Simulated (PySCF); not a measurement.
Species: C2H12Si3.
Bonds: Si1–C2, C2–C3, C3–Si4, C3–Si5. Hydrogens: H6, H7, H8 on Si1; H9, H10 on C2; H11 on C3; H12, H13, H14 on Si4; H15, H16, H17 on Si5.

The geometry is computed with GFN2-xTB (gas phase).

Q: Give the optimised bond lengths and angles.

A: 
```csv
bond,length (Å),order
Si1–C2,1.902,single
C2–C3,1.536,single
"C3–Si4, C3–Si5",1.906,single
"Si1–H6, Si1–H7, Si1–H8",1.465,single
"C2–H9, C2–H10",1.094,single
C3–H11,1.096,single
Si4–H12 and 5 like bonds,1.465,single
```

Bonds in one row agree within 0.01 Å and their mean is given. Orders are formal, as drawn. A selection of angles:
```csv
angle,degrees
C2–Si1–H6,108.2
C2–Si1–H7,111.6
C2–Si1–H8,109.0
H6–Si1–H7,109.1
Si1–C2–C3,115.6
Si1–C2–H9,109.7
Si1–C2–H10,107.1
C3–C2–H9,109.2
H9–C2–H10,105.6
C2–C3–Si4,113.1
C2–C3–Si5,110.0
C2–C3–H11,108.1
Si4–C3–Si5,111.7
Si4–C3–H11,107.1
C3–Si4–H12,109.4
C3–Si4–H13,111.2
H12–Si4–H13,109.2
H13–Si4–H14,108.4
```

Torsions: Si1–C2–C3–Si4 72° (synclinal). The mirror-image conformer, all signs reversed, is as good.

Of the pairs four or more bonds apart, Si1···H13 is among the closest relative to their van der Waals radii: 3.40 Å, 103 % of the sum of Bondi's values. Si4 (SiH3 silicon) is tetrahedral (angles from 108.4° to 111.2°). Si1 (SiH3 silicon) is tetrahedral (angles from 108.2° to 111.6°).

Point group: C1 (no symmetry element, even within 0.4 Å). GFN2-xTB frequencies: not computed here. The numbers are those of one conformer.

The TDDFT CAM-B3LYP/def2-SVPD run behind this (17 atoms in its input) took 82 s of wall time on one thread of Arm Neoverse N1, with a peak memory of 0.96 GiB. The host was shared with other jobs.
